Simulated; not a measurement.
Abstraction of F: C3H6F2 + GeHF2 → C3H6F + GeHF3

Species: C3H6F2 `CC(F)CF`, singlet; GeHF2 `[F][GeH][F]`, doublet; C3H6F `C[CH]CF`, doublet; GeHF3 `[F][GeH]([F])[F]`, singlet. A radical takes F: the energy is the difference in strength between the C–F bond broken and the Ge–F bond made.

Shapes, held fixed at every level: PBE0-D4/def2-TZVP. Flexible molecules stand in one conformer, not always the lowest. Programs: an electronic-structure code. The zero-point and thermal change to 298 K, harmonic and unscaled (PBE0-D4/def2-TZVP), is -6.4 kJ/mol.

```csv
level,kind,ΔH(298 K) (kJ/mol),less CCSD(T)/def2-TZVPP,core time (sum over the molecules)
HF/def2-TZVPP,Hartree–Fock,-102.5,-19.3,–
SPW92/def2-TZVPP,LDA,-43.7,+39.5,12 s
PBE-D4/def2-TZVPP,GGA,-57.7,+25.5,21 s
BHLYP-D4/def2-TZVPP,global hybrid,-81.2,+2.0,26 s
wB97M-V/def2-TZVPP,range-separated hybrid,-64.8,+18.4,87 s
MP2/def2-TZVPP,perturbation theory,-83.0,+0.2,–
CCSD(T)/def2-TZVPP,coupled cluster or CI,-83.2,0.0,17 min
```

The highest level, CCSD(T)/def2-TZVPP, gives ΔH(298 K) = -83.2 kJ/mol; the levels span -102.5 to -43.7. The column of differences is taken from that level and isn't an error. No measured value is set beside it here. Open shells run unrestricted unless RO is named. Relativity is left out for Ge unless named. Correlated rows may include outer-core shells of Ge, which these sets cover unevenly. Core time is wall time times threads, on shared x86 and Arm servers, and rough.

Time and hardware: 24 timed runs behind this (inputs of 4 to 11 atoms) took 0.75 s to 1.8 min of wall time each (median 3.5 s), on 2 to 4 threads of AMD EPYC 7R13 (where recorded), plus one NVIDIA H100 GPU for one of the runs. Some hosts and some GPUs were shared, so the times are rough. The program was a development build.
